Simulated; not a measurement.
Reactions of `C[SiH](O)O[SiH](O)Cl`.

Calculated with an electronic-structure code (gas phase, PBE0-D4/def2-TZVP geometries, no zero-point term in ΔE). CCSD(T)/CBS is the MP2 limit (def2-TZVPP, def2-QZVPP) plus CCSD(T) − MP2 in def2-TZVPP, frozen cores. This one scheme is used for every species. Functionals use def2-TZVPP. Elements past krypton have def2 core potentials. For Ge, I outer-core shells are correlated without core-valence functions, which leaves a few kJ/mol of doubt a bond. Scalar relativity is left out up to krypton. Each species was taken in one conformer, which may not be the lowest.

```json
{"reaction": "`C[Si@@H](O)O[Si@H](O)Cl` + `O[SiH2][SiH](O)F` → `O[Si@H](Cl)[Si@@H](O)F` + `C[SiH](O)O[SiH2]O`", "B2PLYP (kJ/mol)": "7", "CCSD/CBS(def2) (kJ/mol)": "9", "HF/CBS(def2) (kJ/mol)": "8", "MP2/CBS(def2) (kJ/mol)": "8", "CCSD(T)/CBS(def2) (kJ/mol)": "9"}
{"reaction": "`C[Si@@H](O)O[Si@H](O)Cl` + `CC(O)F` → `O[SiH](O)O[SiH](O)Cl` + `CC(C)F`", "B2PLYP (kJ/mol)": "-120", "CCSD/CBS(def2) (kJ/mol)": "-124", "HF/CBS(def2) (kJ/mol)": "-131", "MP2/CBS(def2) (kJ/mol)": "-126", "CCSD(T)/CBS(def2) (kJ/mol)": "-122"}
{"reaction": "`C[Si@@H](O)O[Si@H](O)Cl` + `O[SiH](O)CF` → `O[SiH](Cl)CF` + `C[SiH](O)O[SiH](O)O`", "B2PLYP (kJ/mol)": "-7", "CCSD/CBS(def2) (kJ/mol)": "-6", "HF/CBS(def2) (kJ/mol)": "-9", "MP2/CBS(def2) (kJ/mol)": "-5", "CCSD(T)/CBS(def2) (kJ/mol)": "-6"}
{"reaction": "`C[Si@@H](O)O[Si@H](O)Cl` + `O[SiH](O)S[SiH3]` → `O[SiH](O)S[SiH](O)Cl` + `C[SiH](O)O[SiH3]`", "B2PLYP (kJ/mol)": "22", "CCSD/CBS(def2) (kJ/mol)": "23", "HF/CBS(def2) (kJ/mol)": "23", "MP2/CBS(def2) (kJ/mol)": "20", "CCSD(T)/CBS(def2) (kJ/mol)": "23"}
{"reaction": "`C[Si@@H](O)O[Si@H](O)Cl` + `P[SiH2]Cl` → `C[SiH](O)P` + `O[SiH](Cl)O[SiH2]Cl`", "B2PLYP (kJ/mol)": "17", "CCSD/CBS(def2) (kJ/mol)": "17", "HF/CBS(def2) (kJ/mol)": "15", "MP2/CBS(def2) (kJ/mol)": "15", "CCSD(T)/CBS(def2) (kJ/mol)": "17"}
{"reaction": "`C[Si@@H](O)O[Si@H](O)Cl` + `O[SiH](F)O[SiH2]Cl` → `C[Si@H](O)O[Si@@H](O)F` + `O[SiH](Cl)O[SiH2]Cl`", "B2PLYP (kJ/mol)": "0", "CCSD/CBS(def2) (kJ/mol)": "0", "HF/CBS(def2) (kJ/mol)": "2", "MP2/CBS(def2) (kJ/mol)": "0", "CCSD(T)/CBS(def2) (kJ/mol)": "0"}
{"reaction": "`C[Si@@H](O)O[Si@H](O)Cl` + `[F][GeH2][I]` → `C[SiH](O)O[SiH2]O` + `[F][GeH]([Cl])[I]`", "B2PLYP (kJ/mol)": "42", "CCSD/CBS(def2) (kJ/mol)": "46", "HF/CBS(def2) (kJ/mol)": "42", "MP2/CBS(def2) (kJ/mol)": "46", "CCSD(T)/CBS(def2) (kJ/mol)": "46"}
{"reaction": "`C[Si@@H](O)O[Si@H](O)Cl` + `[OH][GeH3]` → `[OH][GeH2][SiH](O)Cl` + `C[SiH](O)O`", "B2PLYP (kJ/mol)": "129", "CCSD/CBS(def2) (kJ/mol)": "131", "HF/CBS(def2) (kJ/mol)": "158", "MP2/CBS(def2) (kJ/mol)": "131", "CCSD(T)/CBS(def2) (kJ/mol)": "129"}
{"reaction": "`C[Si@@H](O)O[Si@H](O)Cl` + `[SiH3]Cl` → `O[SiH](Cl)Cl` + `C[SiH](O)O[SiH3]`", "B2PLYP (kJ/mol)": "20", "CCSD/CBS(def2) (kJ/mol)": "23", "HF/CBS(def2) (kJ/mol)": "19", "MP2/CBS(def2) (kJ/mol)": "22", "CCSD(T)/CBS(def2) (kJ/mol)": "24"}
{"reaction": "`C[Si@@H](O)O[Si@H](O)Cl` + `O[SiH](F)[O][GeH3]` → `O[SiH](Cl)[O][GeH3]` + `C[Si@H](O)O[Si@@H](O)F`", "B2PLYP (kJ/mol)": "-1", "CCSD/CBS(def2) (kJ/mol)": "-1", "HF/CBS(def2) (kJ/mol)": "0", "MP2/CBS(def2) (kJ/mol)": "-1", "CCSD(T)/CBS(def2) (kJ/mol)": "-1"}
```

Largest T1 diagnostic: 0.012, for `O[SiH2][SiH](O)F`.

Wall-clock times of runs on species here (5 to 15 atoms): PBE0-D4/def2-TZVPP single point (27 runs), 0.4 to 13 s each on 2 to 4 threads, plus one NVIDIA H100 GPU for 8 of the runs; MP2/def2-QZVPP single point (23 runs), 3.2 to 53 s each on 2 to 4 threads, plus one NVIDIA H100 GPU for 8 of the runs; CCSD(T)/def2-QZVPP single point (4 runs), 15 s to 1.9 min each on 2 to 4 threads, plus one NVIDIA H100 GPU for 2 of the runs; PBE0-D4/def2-TZVP relaxation (27 runs), 2.2 s to 3 min each on 2 to 4 threads, plus one NVIDIA H100 GPU for 8 of the runs; CCSD(T)/def2-TZVPP single point (27 runs), 2.5 s to 6.8 min each on 2 to 4 threads, plus one NVIDIA H100 GPU for 10 of the runs; PBE0-D4/def2-TZVP vibrational analysis (14 runs), 11 s to 3.9 min each on 2 to 4 threads. They ran on various AMD EPYC, Arm Neoverse and Intel Xeon processors (where recorded). Some hosts and some GPUs were shared with other jobs. The program was a development build.
